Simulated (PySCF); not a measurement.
Computed properties of C3H4O2Si, SMILES C#C[SiH2]C(=O)O

C3H4O2Si, SMILES C#C[SiH2]C(=O)O. Coordinates come from a PBE0-D3(BJ)/def2-SVP optimisation. The structure was generated by enumeration, and PubChem lists no compound with its InChIKey, so it may never have been made. The values are those of a single conformer. All values are computed for the isolated molecule unless a solvent is named; none is compared with measurement here.

**Structure.** The optimised structure has Cs symmetry. All 24 harmonic modes at PBE0-D3(BJ)/def2-SVP (PySCF) are real, so it is a minimum. With heavy atoms numbered as in [CH:1]#[C:2][SiH2:3][C:4](=[O:5])[OH:6], the shortest bond between them is C4–O5 at 1.204 Å and the longest Si3–C4 at 1.926 Å.

**Vibrations.** The strongest infrared lines (harmonic, unscaled, degenerate partners summed) lie at 1852 cm⁻¹ (278 km/mol, C 60 %, O 38 %), 843 cm⁻¹ (232 km/mol, H 80 %, Si 16 %), 1192 cm⁻¹ (195 km/mol, O 48 %, H 38 %, C 14 %). The softest mode is at 26 cm⁻¹ and the zero-point energy is 38.3 kcal/mol.

**Electronic structure.** HF/def2-TZVP (PySCF) places the frontier levels at -11.11 and 2.77 eV, a gap of 13.88 eV, and gives a dipole moment of 2.48 D and a mean polarisability of 59.8 bohr³. PBE/def2-TZVP (PySCF) at the same geometry gives -6.44 and -1.96 eV, so its gap is 9.40 eV narrower. An orbital gap is neither the optical nor the fundamental gap.

**Excitations.** TDA-ωB97X/def2-SVPD (PySCF) has S1 at 5.24 eV (237 nm, f = 0.004, weak); the most intense of the 10 singlets computed lies at 8.00 eV (f = 0.27). T1 (TDA) is at 4.58 eV, 0.66 eV under S1. TDA-PBE/def2-SVPD (PySCF) puts S1 at 4.73 eV. No vertical singlet excitation falls in the visible range (under 3.1 eV).

**NMR.** GIAO shifts at B3LYP/pcSseg-1 (PySCF) (non-relativistic, atoms alike by connectivity averaged): ¹³C from 82.3 to 184.1 ppm against TMS; ¹H from 2.7 to 6.6 ppm against TMS; ²⁹Si at -89.2 ppm against TMS.

**Solvation.** SMD-ωB97X/6-31G* (PySCF) gives -3.9 kcal/mol in water, -5.5 kcal/mol in acetone, -4.7 kcal/mol in cyclohexanone (1 M in both phases, gas-phase geometry); of these solvents acetone holds the molecule best.
